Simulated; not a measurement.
Reactions of BFH6OSi2, SMILES `OB[SiH2][SiH2]F`.

Computed with an electronic-structure code on PBE0-D4/def2-TZVP structures; ΔE is electronic, products minus reactants. CCSD(T)/CBS is the MP2 limit (def2-TZVPP, def2-QZVPP) plus CCSD(T) − MP2 in def2-TZVPP, frozen cores. This one scheme is used for every species. Functionals use def2-TZVPP. B3LYP here is the variant with VWN-RPA as its local correlation; programs differ in this. Each species was taken in one conformer, which may not be the lowest.

| reaction | HF/CBS(def2) (kJ/mol) | B3LYP-D4 (kJ/mol) | CCSD/CBS(def2) (kJ/mol) | CCSD(T)/CBS(def2) (kJ/mol) |
| --- | --- | --- | --- | --- |
| `OB[SiH2][SiH2]F` + `BC` → `BC[SiH2]BO` + `F[SiH3]` | -10 | -3 | -10 | -11 |
| `OB[SiH2][SiH2]F` + `CBO` → `CBO[SiH2]F` + `OB[SiH3]` | -139 | -98 | -107 | -102 |
| `OB[SiH2][SiH2]F` + H–F → `F[SiH2][SiH2]F` + `BO` | -172 | -129 | -132 | -125 |
| `OB[SiH2][SiH2]F` → `OB[SiH3]` + `F[SiH]` | 179 | 202 | 202 | 207 |

Largest T1 diagnostic: 0.015, for `F[SiH]`.

Wall-clock times of runs on species here: MP2/def2-QZVPP single point (5 runs), 9 to 27 s each. They ran on 2 to 4 threads of Arm Neoverse V1 or Arm Neoverse V2 (where recorded). Some shared hosts; development build.
